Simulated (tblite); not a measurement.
Method: GFN2-xTB as coded in tblite; computed harmonic values from a numerical Hessian at the method's own geometry, unscaled. This tight-binding method is rough: wavenumbers can miss measured ones by several per cent, in bad cases by 10 to 20. Modes of hydrogen on silicon and sulfur can be 10 to 20 % off. One conformer each. Thermal functions are those of the rigid rotor and harmonic oscillator, without mixing of conformers.

Task: Order these by their zero-point energy, highest first (kcal/mol).
A. `O[SiH2]c1ccon1`
B. `F[Si@@H]1CC(=S)[C@H](S)C1`
C. `C=N[Si@]1(O)C=CO1`
D. `C/C(=C(\[SiH3])CO)C(Cl)Cl`
E. `[SiH3]C1CCCC1`

Result: E (96.0), D (83.9), B (61.7), C (49.2), A (47.9).

```
                   SMILES  atoms  mass (u)  symmetry number  modes under 300 cm⁻¹  ZPE (kcal/mol)  S translation (cal/(mol K))  S rotation  S vibration     S    Cp
            [SiH3]C1CCCC1     18    100.07                1                     4            96.0                         37.8        26.2         12.3  76.3  21.2
C/C(=C(\[SiH3])CO)C(Cl)Cl     19    183.99                1                    11            83.9                         39.6        29.7         25.1  94.3  35.5
F[Si@@H]1CC(=S)[C@H](S)C1     15    165.97                1                     7            61.7                         39.3        28.9         17.1  85.3  27.6
        C=N[Si@]1(O)C=CO1     12    115.01                1                     6            49.2                         38.2        26.6         14.3  79.1  24.1
           O[SiH2]c1ccon1     12    115.01                1                     5            47.9                         38.2        26.6         12.5  77.3  21.4
```

Entropies and Cp are for 200 K and 1 bar.

Cost: 5 timed runs behind this (GFN2-xTB harmonic vibrations; inputs of 12 to 19 atoms) took 0.5 to 1.7 s of wall time each (median 0.54 s), on one thread of Arm Neoverse N1 or Arm Neoverse V1. The hosts were shared with other jobs, which can slow a run.
